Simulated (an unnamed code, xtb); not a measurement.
**Ranking isomers of CH9FSeSi3**

5 gas-phase structures of CH9FSeSi3, from a drawn sample of its isomers (lower ones may exist). Each was relaxed with GFN2-xTB; where two conformers were screened, the lower at r2SCAN-D4/def2-SVP is listed:

A. `C[SiH2][SiH2][Se][SiH2]F`, a singlet
B. `F[SiH2][SiH2][Se]C[SiH3]`, a singlet
C. `F[SiH2]C[SiH2][Se][SiH3]`, a singlet
D. `F[Si@@H](C[SiH3])[Se][SiH3]`, a singlet
E. `C[Si@@H](F)[SiH2][Se][SiH3]`, a singlet

Question: Make a reasoned guess at their ranking by r2SCAN-D4/def2-SVP single-point energy.

Answer: Calculated order at r2SCAN-D4/def2-SVP: D (0.0), C (2.1), A (3.2), E (4.9), B (36.3) kcal/mol.

Energies above the lowest of each column, in kcal/mol; the last columns are at PBE0-D3(BJ)/def2-SVP geometries and were run for some of them only (a dash: not run or not comparable):

```csv
structure,GFN2-xTB,HF/STO-3G,r2SCAN-D4/def2-SVP,PBE0-D3(BJ)/def2-SVP,CCSD(T)/def2-SVP + ΔMP2/def2-TZVPP
D,3.7,0.0,0.0,0.0,0.0
C,0.0,3.1,2.1,0.7,0.2
A,7.6,1.5,3.2,0.3,3.2
E,5.8,1.7,4.9,1.6,4.4
B,27.9,32.4,36.3,–,–
```

CCSD(T)/def2-SVP + ΔMP2/def2-TZVPP has C and D within 1 kcal/mol of each other at the bottom, and every level picks one of them. Flexible structures stand in one conformer each, not always the lowest. Frequencies (GFN2-xTB) were run for A, C, D, E alone. ΔMP2 is the change of the MP2 energy from the smaller to the larger basis.

Over these structures GFN2-xTB departs from r2SCAN-D4/def2-SVP by 4.0 kcal/mol on average once a common shift is removed. The r2SCAN-D4/def2-SVP energy: about 2.6 s on a shared host (unnamed code).

Hardware for the timed runs behind this: 4 threads of Arm Neoverse V2. The machines were shared, and the unnamed code was a development build.
